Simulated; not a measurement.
`CC[SiH]F` radical, 10 atoms. Total charge 0; spin multiplicity 2. All runs use 4 threads of an Arm Neoverse V2 on a shared host. Correlated methods freeze the cores. Open-shell runs search over several starts.

(1) Give the basis size and wall time and peak host memory of each of these runs. UHF-CCSD(T)/def2-SVP energy; UKS ωB97M-V/def2-SVP energy; UHF-CCSD(T)/def2-TZVPP energy; UKS PBE0-D4/def2-TZVPP energy; UKS BLYP-D4/def2-TZVPP energy; UKS PBE0-D4/def2-QZVPP energy; UHF-MP2/def2-QZVPP energy; UKS PBE0-D4/def2-TZVP relaxation (7 steps); UKS revPBE-D4/def2-TZVPP energy; UKS SPW92 (LDA)/def2-TZVPP energy; UKS ωB97M-V/def2-QZVPP energy; UKS PBE0-D4/def2-TZVP frequencies. (Best estimate.)

## Answers

(1) The calculation gave: Other jobs shared the machine, so times are rough.

| level | job | functions | wall time | peak host memory (GiB) |
| --- | --- | --- | --- | --- |
| UKS SPW92 (LDA)/def2-TZVPP | energy | 219 | 1.3 s | 0.28 |
| UKS BLYP-D4/def2-TZVPP | energy | 219 | 2.4 s | 0.3 |
| UKS revPBE-D4/def2-TZVPP | energy | 219 | 2.4 s | 0.3 |
| UKS PBE0-D4/def2-TZVPP | energy | 219 | 3.4 s | 0.61 |
| UKS ωB97M-V/def2-SVP | energy | 90 | 4.2 s | 0.4 |
| UHF-CCSD(T)/def2-SVP | energy | 90 | 7 s | 0.64 |
| UKS PBE0-D4/def2-QZVPP | energy | 421 | 8.5 s | 1.7 |
| UHF-MP2/def2-QZVPP | energy | 421 | 17 s | 2.3 |
| UKS ωB97M-V/def2-QZVPP | energy | 421 | 19 s | 2.1 |
| UKS PBE0-D4/def2-TZVP | relaxation (7 steps) | 166 | 21 s | 0.43 |
| UKS PBE0-D4/def2-TZVP | frequencies | 166 | 80 s | 0.42 |
| UHF-CCSD(T)/def2-TZVPP | energy | 219 | 3.9 min | 9 |
